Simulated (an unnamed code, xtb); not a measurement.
GaH2OSi: which of two structures lies lower

Structure X: `[SiH2][O][Ga]`, a doublet. Structure Y: a doublet given by its coordinates. Both are isolated molecules in the gas phase, relaxed with PBE-D3(BJ)/def2-SVP; the shapes shown needn't be the lowest conformers.

X (Å):

```xyz
5

Ga    2.5995    0.2444    0.5857
O     0.9669   -0.2240   -0.1117
Si   -0.5167   -0.7611   -0.6539
H    -0.4629   -1.0612   -2.1393
H    -1.5844    0.2867   -0.4055
```

Y (Å):

| atom | x (Å) | y (Å) | z (Å) |
| --- | --- | --- | --- |
| Ga | -2.6051 | -1.7500 | -3.0622 |
| O | -2.8596 | 0.0344 | -1.7404 |
| Si | -1.8430 | -1.0686 | -0.6863 |
| H | -2.4890 | 0.8989 | -2.0026 |
| H | -0.5069 | -0.2956 | -0.8244 |

Close contacts (Å): Ga1–O2 2.24, Ga1–Si3 2.59, O2–Si3 1.83, O2–H4 0.98, Si3–H5 1.55.

Q: Estimate which is lower in electronic energy at CCSD(T)/def2-SVP, and by roughly how much.

A: The CCSD(T)/def2-SVP calculation puts structure X lower, by 1.274 eV.

Level by level:

```json
{"level": "GFN2-xTB", "geometry": "GFN2-xTB", "E(Y) − E(X) (eV)": "+1.702", "departure from the last row (eV)": "+0.428", "job, with rough time for the two": "optimisation"}
{"level": "HF/STO-3G", "geometry": "GFN2-xTB", "E(Y) − E(X) (eV)": "+2.153", "departure from the last row (eV)": "+0.879", "job, with rough time for the two": "single point, 7.2 s"}
{"level": "r2SCAN-D4/def2-SVP", "geometry": "GFN2-xTB", "E(Y) − E(X) (eV)": "+1.617", "departure from the last row (eV)": "+0.343", "job, with rough time for the two": "single point, 4 s"}
{"level": "PBE-D3(BJ)/def2-SVP", "geometry": "PBE-D3(BJ)/def2-SVP", "E(Y) − E(X) (eV)": "+0.972", "departure from the last row (eV)": "−0.302", "job, with rough time for the two": "optimisation, 41 s"}
{"level": "HF/def2-SVP", "geometry": "PBE-D3(BJ)/def2-SVP", "E(Y) − E(X) (eV)": "+1.575", "departure from the last row (eV)": "+0.301", "job, with rough time for the two": "part of the CCSD(T) run"}
{"level": "MP2/def2-SVP", "geometry": "PBE-D3(BJ)/def2-SVP", "E(Y) − E(X) (eV)": "+1.477", "departure from the last row (eV)": "+0.202", "job, with rough time for the two": "part of the CCSD(T) run"}
{"level": "CCSD(T)/def2-SVP", "geometry": "PBE-D3(BJ)/def2-SVP", "E(Y) − E(X) (eV)": "+1.274", "departure from the last row (eV)": "", "job, with rough time for the two": "single point, 13 s"}
```

The levels shown agree on the order. The largest departure from CCSD(T)/def2-SVP is that of HF/STO-3G, 0.879 eV.

With harmonic frequencies from PBE-D3(BJ)/def2-SVP (ideal gas, rigid rotor, one conformer each, 298.15 K, 1 atm): the zero-point term adds +0.051 eV; ΔH is +1.328 and ΔG +1.335 eV.

Open shells are spin-unrestricted, with notable spin contamination under HF/STO-3G, HF/def2-SVP, MP2/def2-SVP, CCSD(T)/def2-SVP. The correlated steps freeze 15 core orbitals; the filled d shell of Ga is correlated, in a basis made for valence electrons. Mirror images aren't counted in ΔG. Codes used: unnamed code, xtb 6.7.1; the last row on 1 thread of Intel(R) Xeon(R) 6975P-C (Granite Rapids) on a shared host.
